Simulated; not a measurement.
The gradient vanishes at this geometry of TeCl4.

```xyz
5

Te    -0.0007     0.0060     0.6033
Cl     1.0928    -1.4034    -0.8457
Cl     1.9159     1.5057     0.5462
Cl    -1.0910     1.3862    -0.8760
Cl    -1.9172    -1.4945     0.5721
```
Charge 0, spin multiplicity 1.

Q: A frequency calculation with PBE0/def2-TZVP with def2 ECPs, unrestricted as run follows. What does it show?

A: Minimum. Vibrational wavenumbers (cm⁻¹): 77, 102, 153, 155, 173, 294, 319, 379, 390. No other multiplicity that converged ends lower. At this point <S²> = 0.00. Spin–orbit coupling is left out, which matters for heavy atoms.
